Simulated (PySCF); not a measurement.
In(Cp) (C₅H₅In), SMILES [In+].c1[cH-]ccc1 (of its parts, which are bonded in the computed structure), neutral, multiplicity 1. Coordinates come from a B3LYP-D3(BJ)/def2-SVP optimisation. The isomer is the one that the SMILES or the coordinates give; other isomers of the formula were not compared. The def2 effective core potentials stand for the cores of In; spin–orbit coupling is left out.

Method: PySCF 2.14.0 with B3LYP-D3(BJ)/def2-SVP.

Harmonic wavenumbers (cm⁻¹): 162, 162, 297, 606, 606, 778, 778, 782, 843, 843, 894, 894, 1018, 1018, 1062, 1062, 1140, 1277, 1389, 1389, 1465, 1465, 3212, 3212, 3228, 3228, 3240. Rotational constants (GHz): 4.402, 1.633, 1.633; symmetry number 5.

### Question
Work out the zero-point energy and the ideal-gas rigid-rotor harmonic-oscillator thermochemistry at 298.15 K and 1 atm.

### Answer
ZPE = ½ Σ hcν = ½ × 36051 cm⁻¹ = 215.63 kJ/mol. H − E(el) = 232.55 kJ/mol. Entropy in J/(mol K): translation 173.50, rotation 102.54, vibration 38.28, total 314.33. G − E(el) = 138.84 kJ/mol. Cp = 91.30 J/(mol K).
